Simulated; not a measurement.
Input (RI-MP2/def2-QZVPPD):
A basis named .json is the Basis Set Exchange file of that set.

Input:
```yaml
crystal:
  periodic: [false, false, false]
  atoms:
    - {symbol: Zn, position_ang: [-0.57687527, 0.11435215, 0.25869007]}
    - {symbol: F, position_ang: [0.81343053, 0.55642734, -1.09146355]}
    - {symbol: F, position_ang: [1.10948705, -0.93760116, 0.22916331]}
basis:
  gaussian:
    orbitals: def2-QZVPPD.json
    fitting: {mean_field: def2-universal-jkfit, correlation: def2-QZVPPD-RIFIT.json}
magnetization: {spin_polarized: true, initial_magnetization: 2}
correlation: {method: mp2, electrons: outside_noble_gas}
```

Output:

```
Functional definition: HF
integrals: 0.25 GiB planned
418 factors; integrals over basis functions are off by at most 1.4e0 eV
630 factors; integrals over basis functions are off by at most 7.1e-1 eV
mean field: 0.77 GiB planned
mean field evaluation 1: about -53787.7655 eV, gradient 1.7e1 eV
mean field evaluation 2: about -53789.0842 eV, gradient 9.9e0 eV
mean field evaluation 4: about -53789.4444 eV, gradient 1.7e0 eV
mean field evaluation 8: about -53789.4672 eV, gradient 2.1e-5 eV
mean field evaluation 16: about -53789.4672 eV, gradient 8.3e-4 eV
mean field evaluation 32: about -53789.4672 eV, gradient 5.0e-2 eV
mean field evaluation 64: about -53786.8635 eV, gradient 2.1e1 eV
mean field -53789.60272303 eV, -1976.7314401692 hartree, gradient 2.3e-6 eV, S^2 2.017755; 9 other end points of the search recorded, 0 dependent functions left out
11 core orbitals not correlated
reference -53789.60272303 eV, -1976.7314401692 hartree; 14, 12 occupied and 207, 209 virtual orbitals, 630 factors
second order -28.11168462 eV of doubles, -0.00000000 eV of singles
Total energy: -53817.71440765 eV, -1977.7645255242 hartree
```

The spin state was set by rule; other spins were not relaxed.
